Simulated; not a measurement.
Program: an electronic-structure code. Geometries: PBE0-D4/def2-TZVP. ΔE: electronic, gas phase. CCSD(T)/CBS adds triple-zeta CCSD(T) − MP2 to the extrapolated MP2 energy (def2 sets, frozen cores). DFT in def2-TZVPP. Each species was taken in one conformer, which may not be the lowest.

`CB[SiH2]S` + `C[SiH2]NCF` → `CBN[SiH2]C` + `FC[SiH2]S`  (redistribution)

(1) Is it downhill or uphill in electronic energy at CCSD(T)/CBS, and by how much? (An estimate is asked.)

(2) What do these levels give: PBE0-D4, PBE, r2SCAN, HF/def2-TZVPP, SCS-MP2/def2-TZVPP, MP2/CBS(def2)? (Best estimate.)

Largest T1 diagnostic among the species: 0.011.

Answers

(1) The calculation gave: Downhill: ΔE = -168.5 kJ/mol.

(2) The calculation gave: PBE0-D4 -159.8, PBE -157.0, r2SCAN -164.1, HF/def2-TZVPP -163.8, SCS-MP2/def2-TZVPP -170.9, MP2/CBS(def2) -174.7 kJ/mol.

In def2-TZVPP, CCSD(T) changes the Hartree–Fock value by −3.2 kJ/mol (the triples alone add −0.7 kJ/mol) and MP2 changes it by −9.5 kJ/mol.

Wall times of runs on species here (9 to 15 atoms): PBE0-D4/def2-TZVPP single point (4 runs), 3.1 to 3.6 s each; CCSD(T)/def2-TZVPP single point (4 runs), 84 s to 13 min each. They ran on 2 to 4 threads of Arm Neoverse V1 or Arm Neoverse V2. The hosts were shared, and the program was a development build.
